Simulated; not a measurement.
Sr, 38 electrons, occupied as [Kr] 5s2.

All-electron calculation, non-relativistic Kohn-Sham, r2SCAN, spin-polarised, spherical densities, point nucleus; meta-GGA in the generalised Kohn-Sham scheme; relativity is left out, which matters for an element this heavy. Program: a radial shooting solver on a logarithmic mesh with Libxc functionals.

Energy parts (Ry):
| part | energy |
|---|---|
| total | -6266.70057 |
| kinetic | 6263.42240 |
| electron-nucleus | -14940.54845 |
| Hartree | 2617.88034 |
| exchange-correlation | -207.45486 |

Orbitals (lengths in bohr, moments of r in powers of bohr; r(max) is where P^2 peaks):
\begin{tabular}{lrrrrrr}
orbital & occ. & eigenvalue (Ry) & <r^2> & r(max) & <r> & <r^4> \\ \hline
1s & 2 & -1150.211 & 0.002163 & 0.02656 & 0.04019 & 0.00001189 \\
2s & 2 & -154.3301 & 0.03681 & 0.1492 & 0.1769 & 0.002328 \\
2p & 6 & -140.4295 & 0.02830 & 0.1179 & 0.1523 & 0.001593 \\
3s & 2 & -24.15638 & 0.2891 & 0.4453 & 0.5021 & 0.1309 \\
3p & 6 & -19.01743 & 0.2946 & 0.4349 & 0.5026 & 0.1440 \\
3d & 10 & -9.77220 & 0.3005 & 0.3777 & 0.4968 & 0.1841 \\
4s & 2 & -3.01801 & 2.184 & 1.216 & 1.387 & 7.370 \\
4p & 6 & -1.74722 & 2.846 & 1.335 & 1.572 & 13.37 \\
5s & 2 & -0.25948 & 22.68 & 3.825 & 4.473 & 802.2 \\
\end{tabular}

The highest occupied level is 5s at -3.530 eV. The density falls to 0.001 e/bohr^3 at r = 5.35 bohr. Virial ratio -V/T = 2.00052. The electron density at the nucleus is 3.805e+04 e/bohr^3.

The calculation behind this took 0.28 s (wall time) on one thread (processor not recorded).
